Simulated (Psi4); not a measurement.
HSZn, doublet, geometry from GFN2-xTB of the parent state (such geometries of metal compounds can be far from the true shape) (a state made from the parent by changing its charge; the spin is typed, not shown lowest).

Here is a job for Psi4.
```
memory 2 GB

molecule mol {
0 2
  Zn   -0.361328   -0.651429   -0.264407
  S     0.586257    1.186349    0.418261
  H     1.459715    0.561274    1.240021
}

set basis aug-cc-pvdz
set reference rohf

energy('scf')
print_variables()
```

Task: Estimate the number of basis functions that Psi4 with HF/aug-cc-pVDZ returns for this input.

Result: 95

Task: What is the computed nuclear repulsion energy (HF/aug-cc-pVDZ)?

Result: 128.8910 Eh

Task: Predict the dipole moment from HF/aug-cc-pVDZ.

Result: 2.18 D

Task: What total energy does HF/aug-cc-pVDZ give?

Result: -2175.9739 Eh

These values belong to the state on which the SCF converged, which isn't shown to be the lowest.

Task: Roughly what does it cost on one core?

Result: very roughly 28 core-seconds.
